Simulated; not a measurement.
Isolated molecules relaxed with PBE0-D4/def2-TZVP; ΔE leaves out vibrations. CCSD(T)/CBS is the MP2 limit (def2-TZVPP, def2-QZVPP) plus CCSD(T) − MP2 in def2-TZVPP, frozen cores. Functionals use def2-TZVPP. B3LYP here is the variant with VWN-RPA as its local correlation; programs differ in this. Each species was taken in one conformer, which may not be the lowest.

Reaction (ligand exchange at the Si–C bond): `O=C=C=C[SiH3]` + `CO[Si](O)(O)O` → `CO[Si](O)(O)O[SiH3]` + `C=C=C=O`

Q: Is it downhill or uphill in electronic energy at CCSD(T)/CBS, and by how much? (An estimate is asked.)

A: Computed: Downhill: ΔE = -26.6 kcal/mol.

Q: What do these levels give: B3LYP-D4, ωB97X-V, B2PLYP, PBE, B3LYP, HF/def2-TZVPP, MP2/def2-TZVPP, SCS-MP2/def2-TZVPP, CCSD/def2-TZVPP, CCSD(T)/def2-TZVPP, MP2/def2-QZVPP, HF/CBS(def2)? (Best estimate.)

A: The calculation gave: B3LYP-D4 -27.4, ωB97X-V -26.9, B2PLYP -27.2, PBE -22.4, B3LYP -26.9, HF/def2-TZVPP -32.2, MP2/def2-TZVPP -26.7, SCS-MP2/def2-TZVPP -27.7, CCSD/def2-TZVPP -27.6, CCSD(T)/def2-TZVPP -26.8, MP2/def2-QZVPP -26.7, HF/CBS(def2) -32.7 kcal/mol.

Largest T1 diagnostic among the species: 0.018.

From PBE to PBE0 (25 % exact exchange), in def2-TZVPP and without D4, ΔE moves by −1.9 kcal/mol. In def2-TZVPP, CCSD(T) changes the Hartree–Fock value by +5.5 kcal/mol (the triples alone add +0.9 kcal/mol) and MP2 changes it by +5.6 kcal/mol.

Wall-clock times of runs on species here (6 to 15 atoms): PBE0-D4/def2-TZVPP single point (4 runs), 1.2 to 3.4 s each on 2 to 4 threads, plus one NVIDIA H100 GPU for one of the runs; PBE0-D4/def2-TZVP vibrational analysis (3 runs), 38 s to 3.2 min each on 2 to 4 threads. They ran on various AMD EPYC and Arm Neoverse processors. The hosts and some GPUs were shared, so the times are rough. The program was a development build.
